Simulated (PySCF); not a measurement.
Calculation: PBE-D3(BJ)/def2-TZVP // PBE-D3(BJ)/def2-SVP (PySCF). All species are isolated molecules in the gas phase. One relaxed conformer stands for a flexible species; it need not be the lowest. Delta-SCF ions had no search for a lower state. 

Reference species (SMILES): `[SiH3]c1c(S)ccc2cccnc12` (C–C–S–H torsion 0°) (neutral, multiplicity 1).

```json
{
 "LUMO": "-2.75 eV",
 "vertical ionisation energy (Delta-SCF)": "7.78 eV"
}
```

Changed species: `[SiH3]c1ccc(S)c2ncccc12` (C–C–S–H torsion 180°).

Predict the effect on the LUMO and vertical ionisation energy (Delta-SCF).

the LUMO falls by 0.08 eV, to -2.83 eV; the vertical ionisation energy (Delta-SCF) falls by 0.20 eV, to 7.58 eV.
